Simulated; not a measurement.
C3H9EuN6⁻, that is Eu(fmdH)3 with one electron more. Total charge -1; octet. Geometry PBE-D4/def2-SVP, that of the neutral septet; atoms count from 1.

Cartesian coordinates in Å:
```
Eu 0.025 -0.075 0.200
N 1.126 2.072 -0.365
C -0.034 2.644 -0.690
N -1.165 2.049 -0.315
H 1.936 2.569 -0.745
H -0.056 3.595 -1.281
H -2.001 2.519 -0.673
N 1.399 -1.034 2.041
C 0.367 -1.090 2.883
N -0.827 -0.674 2.460
H 2.267 -1.395 2.446
H 0.500 -1.481 3.924
H -1.550 -0.735 3.182
N 0.893 -1.241 -1.821
C -0.338 -1.538 -2.232
N -1.347 -1.416 -1.368
H 1.588 -1.291 -2.571
H -0.525 -1.867 -3.287
H -2.259 -1.610 -1.790
```

In the def2 sets Eu takes a core potential; there is no spin–orbit coupling. With an open 4f shell the SCF may have ended on a state above the lowest. The highest occupied level of the charge -1 octet lies above zero (up to 1.22 eV). Its loss leaves the charge 0 septet, which lies 1.31 eV higher (vertical, at PBE0-D4/def2-TZVP), but this difference is unsure: the septet is doubtful (at the level of its geometry, ⟨S²⟩ 12.37, where a pure state has 12.00).

Question: Estimate the Mulliken populations from the PBE0/def2-TZVP orbitals of the program.

Answer: 
```
atom  charge (e)  spin (α − β)  d electrons
 Eu1        1.33          7.03        10.42
  N2       -0.61         -0.01            –
  C3        0.13          0.00            –
  N4       -0.61         -0.01            –
  H5        0.16          0.00            –
  H6        0.01          0.00            –
  H7        0.16          0.00            –
  N8       -0.62         -0.01            –
  C9        0.13          0.00            –
 N10       -0.62         -0.01            –
 H11        0.16          0.00            –
 H12        0.01          0.00            –
 H13        0.16          0.00            –
 N14       -0.61         -0.01            –
 C15        0.13          0.00            –
 N16       -0.61         -0.01            –
 H17        0.16          0.00            –
 H18        0.01          0.00            –
 H19        0.16          0.00            –
```
Mulliken values and Mayer orders depend strongly on the basis.

Question: Where does the spin sit?

Answer: Summed by element: Eu 7.03, N -0.05, C 0.01, H 0.01, of 7 unpaired in all. Largest on single atoms: Eu1 7.03, N10 -0.01, N8 -0.01.

Question: And the Mayer bond orders between bonded heavy atoms (over 0.3)?

Answer: N2–C3 1.55 (1.33 Å); C3–N4 1.56 (1.33 Å); N8–C9 1.55 (1.33 Å); C9–N10 1.55 (1.33 Å); N14–C15 1.56 (1.33 Å); C15–N16 1.55 (1.33 Å).
